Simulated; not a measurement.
**Match the barriers**

Saddle point of CH5BClN, singlet (CH₅BClN ([CH3][B]([NH2])[Cl]) → CH₄BN ([CH3][B][NH]) + HCl; bonds formed: Cl2–H4; bonds broken: B1–Cl2, N3–H4), PBE0-D4/def2-TZVP structure:

B1  (-0.303, 0.189, 0.088)
Cl2  (0.410, -1.182, -2.128)
N3  (-1.338, 0.344, -0.673)
H4  (-0.817, -0.343, -1.608)
C5  (0.854, 0.072, 1.061)
H6  (-2.233, 0.795, -0.643)
H7  (1.758, 0.500, 0.623)
H8  (1.045, -0.978, 1.290)
H9  (0.624, 0.602, 1.990)
(Å)

Computed with an electronic-structure code (basis: def2-TZVPP, with def2-QZVPP for the basis limit); correlated methods freeze the cores. B3LYP uses VWN-RPA correlation. Extrapolation: Hartree–Fock as exp(−7.88 √X), correlation as X^−2.97. Four methods, as single points on the PBE0-D4 structures, gave these electronic barriers from the start structure: 2.505, 2.611, 2.843, 3.038 eV.

Q: The methods were, in alphabetical order, B3LYP-D4, CCSD(T), HF, SPW92. Which gave which? (A judgement: the text doesn't fix the answer.)

A: Computed: SPW92 2.505; B3LYP-D4 2.611; CCSD(T) 2.843; HF 3.038 eV. For comparison, CCSD(T) at an estimated basis limit (MP2 extrapolated from triple and quadruple zeta, plus CCSD(T) − MP2 in triple zeta) gives 2.786 eV.

No T1 diagnostic of these runs exceeds 0.015. The end structure is not quite a true minimum (one mode of 32i cm⁻¹).

Labels in which every atom is bracketed show which atoms are joined, not bond orders.

For scale, one of the runs: CCSD(T)/def2-TZVPP, 205 basis functions, launched by `dft run in.yaml --threads 4 --pin off --events-out ev --progress --plain --max-ram 9574MiB`. Time: 49 s of wall clock on 4 CPU threads of an Arm Neoverse V1; the host was shared. Peak host memory: 2.7 GiB.
